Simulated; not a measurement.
Values are calculated unless marked as measured or tabulated.
Mean orbital radii <r> (bohr) of the californium ion Cf3+, [Rn] 5f9, of relativity; Dirac values are averaged over j with weights 2j + 1. Spin-unpolarised spherical Kohn-Sham, PBE, point nucleus unless stated (finite: rms radius 5.8435 fm), a radial shooting solver on a logarithmic mesh with Libxc functionals. A level marked "c x" has the speed of light scaled by that factor and shares open shells by 2j + 1; other Dirac levels either fill j = l - 1/2 first or share by 2j + 1.

| shell | non-rel. |
|---|---|
| 3p | 0.1510 |
| 3d | 0.1305 |
| 4s | 0.3365 |
| 4p | 0.3349 |
| 4d | 0.3287 |
| 4f | 0.3110 |
| 5s | 0.6823 |
| 5p | 0.7071 |
| 5d | 0.7734 |
| 6s | 1.522 |
| 6p | 1.693 |
| 5f | 1.043 |

Give the values at the level "Dirac, c x 0.85".

Answer. 
shell  Dirac, c x 0.85  change of magnitude (%)
3p              0.1324                   -12.36
3d              0.1270                    -2.66
4s              0.2640                   -21.56
4p              0.3006                   -10.23
4d              0.3242                    -1.36
4f              0.3193                    +2.70
5s              0.5428                   -20.45
5p              0.6426                    -9.12
5d              0.7763                    +0.38
6s               1.171                   -23.08
6p               1.536                    -9.25
5f               1.181                   +13.28

Of two timed runs behind this, the shorter needed 0.15 s of wall time and the longer 0.24 s, on one thread (processor not recorded).
